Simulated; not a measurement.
System: C$_{4}$H$_{5}$GeO, charge 0, multiplicity 2. SMILES: c1[c]([GeH3])oc[c]1
Structure (B3LYP-D3(BJ)/def2-TZVP minimum search):
```
C
C 1 1.3674
H 2 1.0762 1 126.60
O 1 1.3767 2 109.88 3 180.00
C 4 1.3713 1 107.78 2 0.00
C 5 1.3456 4 107.81 1 0.00
H 5 1.0740 6 135.34 2 180.00
Ge 1 1.9427 2 132.07 3 0.00
H 8 1.5350 1 106.63 2 0.00
H 8 1.5368 9 110.30 1 -119.54
H 8 1.5368 9 110.30 10 -120.92
```
Charge 0, spin multiplicity 2.

Wanted: atomisation energy, in kcal/mol. Terms: no spin-orbit coupling; non-relativistic; atomisation electronic, to ground-state atoms; open shells spin-unrestricted; 6-31G* and kin with 6d, 5d where marked; dispersion terms only where a functional's name holds one. First-principles rows: single points at B3LYP-D3(BJ) geometries.

```csv
species,coefficient,"E at B3LYP/6-31G*, Eh","E at wB97M-V/def2-TZVPD, Eh"
[GeH3][c]1c[c]co1,-1,-2307.28612,-2307.40929
C atom,+4,-37.84628,-37.84643
Ge atom,+1,-2076.69146,-2076.80617
H atom,+5,-0.50027,-0.49411
O atom,+1,-75.06062,-75.07806
```

 1 Eh = 627.5095 kcal/mol.

**Question.** Compute it at each level from the table.

**Answer.** 
- B3LYP/6-31G*: the sum of coefficient times E is 1.64757 Eh, or 1033.87 kcal/mol. Result: 1033.9 kcal/mol.
- wB97M-V/def2-TZVPD: the sum of coefficient times E is 1.66879 Eh, or 1047.18 kcal/mol. Result: 1047.2 kcal/mol.
